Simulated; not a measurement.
At73+, 12 electrons, occupied as [Ne] 3s2. Calculated with a radial shooting solver on a logarithmic mesh with Libxc functionals: scalar-relativistic Kohn-Sham, PBEsol, spin-polarised, spherical densities, finite nucleus; Fermi nuclear charge, rms radius 5.5391 fm. Some entries of the table are withheld. Estimate them.

orbital,occ.,eigenvalue (eV),<1/r> (bohr^-1)
1s,2,-102711.8,107.2
2s,2,-23910.19,25.55
2p,6,-21364.52,(1)
3s,2,(2),10.32
3p,0,-9061.225,9.342
4s,0,-5265.263,5.495

Answer. 
(1) 2p <1/r> (bohr^-1): 22.15
(2) 3s eigenvalue (eV): -9802.120

Time and hardware: the run behind this needed 0.11 s on one thread (processor not recorded).
